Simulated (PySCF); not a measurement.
trans-dichloroethylene (C₂H₂Cl₂), singlet, at a GFN2-xTB geometry. Base run: PBE/6-31G* run with PySCF.

The PySCF input:
```python
from pyscf import gto, scf, dft, solvent

mol = gto.M(
    atom='''
Cl    2.10612251    0.34304645    0.03192064
C     0.54917716   -0.36945412   -0.00152813
C    -0.54917716    0.36945412    0.00152813
Cl   -2.10612251   -0.34304645   -0.03192064
H     0.54621071   -1.44774732   -0.02471098
H    -0.54621071    1.44774732    0.02471098
''',
    basis='6-31g*',
    verbose=4,
)

mf = dft.RKS(mol)
mf.xc = 'pbe'
mf.kernel()
```

Base: HOMO-LUMO gap (eV) 4.78.

A changed run: ΔE vs base (kcal/mol) -2.95; HOMO-LUMO gap (eV) 4.88.

**Question.** Name the change that produced these shifts.
A) model = SS(V)PE; solvent = dimethylsulfoxide
B) model = IEF-PCM; solvent = dimethylsulfoxide; vdw_scale = 1.1
C) model = IEF-PCM; solvent = n-hexane
D) model = IEF-PCM; solvent = dimethylsulfoxide; r_probe = 0.5
E) model = ddCOSMO; solvent = dimethylsulfoxide

**Answer.** B, model = IEF-PCM; solvent = dimethylsulfoxide; vdw_scale = 1.1

The base is the gas phase, so ΔE is the electrostatic part of solvation at a fixed geometry, without cavity and dispersion terms.
